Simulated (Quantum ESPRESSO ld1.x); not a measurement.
Values are calculated unless marked as measured or tabulated.
Task: These are the eigenvalues of the occupied orbitals of an atom or ion with whole-number occupations (hartree). Level of theory: Dirac Kohn-Sham, BLYP, spin-unpolarised, spherical densities, point nucleus (ld1.x of Quantum ESPRESSO 7.5).

| orbital | eigenvalue |
|---|---|
| 1s1/2 | -3422.19 |
| 2s1/2 | -617.051 |
| 2p1/2 | -593.046 |
| 2p3/2 | -502.727 |
| 3s1/2 | -149.716 |
| 3p1/2 | -138.877 |
| 3p3/2 | -118.585 |
| 3d3/2 | -100.921 |
| 3d5/2 | -96.6371 |
| 4s1/2 | -34.7965 |
| 4p1/2 | -30.0662 |
| 4p3/2 | -25.0307 |
| 4d3/2 | -17.3621 |
| 4d5/2 | -16.4230 |
| 4f5/2 | -6.44822 |
| 5s1/2 | -6.28598 |
| 4f7/2 | -6.22853 |
| 5p1/2 | -4.62090 |
| 5p3/2 | -3.62091 |
| 5d3/2 | -1.28102 |
| 5d5/2 | -1.15455 |
| 6s1/2 | -0.61332 |
| 6p1/2 | -0.26735 |
| 6p3/2 | -0.17833 |

Which element is it, and in what charge state? The configuration may be excited. Open shells, if any, are shared by 2j + 1.

Result: Z = 84, polonium, charge 0: Po in [Hg] 6p4. The list shows which subshells hold electrons but not how many an open one holds; the 1s level, -3422.2 hartree, gives Z - s = 82.7 by -(Z - s)^2/2, which with screening and relativity narrows Z to a few neighbours, and the depths of the outer levels then fix element, charge and occupations together.

Cost: the calculation behind this took 1.5 s of wall time on one thread (processor not recorded).
